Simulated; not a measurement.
## Isomers of CH5ClNNbO

2 of its isomers, all singlets with charge 0: A = `[CH3][Nb](=[NH])([OH])[Cl]`; B = `[CH3][Nb]([NH2])(=[O])[Cl]`.

Shapes, held fixed at every level: PBE0-D4/def2-TZVP. Flexible molecules stand in one conformer, not always the lowest. Programs: an electronic-structure code.

A:

```xyz
10

C    -1.3828   -0.2701   -0.4541
Nb    0.5428    0.3695    0.2388
N     0.7878   -0.6134    1.6490
O     1.8143   -0.1655   -1.0661
Cl    0.4288    2.6222    0.7512
H    -1.4164   -1.3467   -0.6362
H    -2.1299   -0.0312    0.3100
H    -1.6398    0.2598   -1.3787
H     1.0157   -1.1614    2.4646
H     2.0625    0.2855   -1.8758
```

B:

```xyz
10

C    -1.5119   -0.3766    0.1631
Nb    0.3007    0.6346   -0.3978
N     1.7676   -0.4834    0.2400
O     0.3427    0.5513   -2.0824
Cl    0.2558    2.7893    0.4504
H    -2.3570    0.2243   -0.1934
H    -1.5867   -0.4753    1.2506
H    -1.5851   -1.3679   -0.2902
H     2.0552   -0.5402    1.2085
H     2.4019   -1.0073   -0.3458
```

Electronic energies in kJ/mol, without zero-point or thermal terms.

| level | kind | B − A |
| --- | --- | --- |
| PBE-D4/def2-TZVPP | GGA | -81.1 |
| B3LYP-D4/def2-TZVPP | global hybrid | -76.4 |
| wB97M-V/def2-TZVPP | range-separated hybrid | -75.4 |
| B2PLYP/def2-TZVPP | double hybrid | -81.1 |
| MP2/def2-SVP | perturbation theory | -86.9 |
| MP2/def2-TZVPP | perturbation theory | -81.2 |
| CCSD(T)/def2-SVP | coupled cluster or CI | -78.6 |
| CCSD(T)/def2-TZVPP | coupled cluster or CI | -76.1 |

The highest level, CCSD(T)/def2-TZVPP, puts B lowest of these. All levels agree on that. The B − A difference spans -86.9 to -75.4 kJ/mol over the levels. For atoms past krypton def2 sets carry core potentials with scalar relativity. Outer-core shells of Nb are correlated, in sets that cover them unevenly.

Time and hardware: 14 timed runs behind this (inputs of 10 atoms) needed 1.6 s to 2.1 min of wall time each (median 6.3 s), on 4 threads of Intel Xeon 6975P-C (where recorded). For example: PBE-D4/def2-TZVPP single point (2 runs), 1.6 to 2.4 s each; CCSD(T)/def2-SVP single point (2 runs), 6 to 6.5 s each; wB97M-V/def2-TZVPP single point (2 runs), 6.5 to 8 s each; PBE0-D4/def2-TZVP vibrational analysis (2 runs), 89 s to 2.1 min each. The times give a sense of scale, and aren't a controlled comparison. Some hosts were shared with other jobs. The program was a development build.
